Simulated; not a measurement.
Results of a calculation; reference values are marked as such.
Problem. The actinium ion Ac2+, [Rn] 7s1. Level of theory: non-relativistic Kohn-Sham, PBE, spin-polarised, spherical densities, point nucleus (a radial shooting solver on a logarithmic mesh with Libxc functionals). Every spin shell is full or empty, so the densities are truly spherical. Functionals are evaluated on that one density, not self-consistently. Rank these orbital-free kinetic functionals by their error against the exact value of the orbitals, and give that value: Thomas-Fermi, TF + vW, TF + vW/9, LC94, revAPBEK, Perdew 92, Pearson, LKT, PG1, DePristo-Kress.

Solution. Exact: 23720.5 hartree. From best to worst, with 100 (|E| - |E exact|)/|E exact| (equal figures are ties): LC94 +0.04, DePristo-Kress -0.19, revAPBEK +0.19, Perdew 92 -0.64, TF + vW/9 -0.65, Pearson -0.79, Thomas-Fermi -4.45, PG1 +11.91, LKT +15.30, TF + vW +29.71.

Cost: the calculation behind this took 0.29 s (wall time) on one thread (processor not recorded).
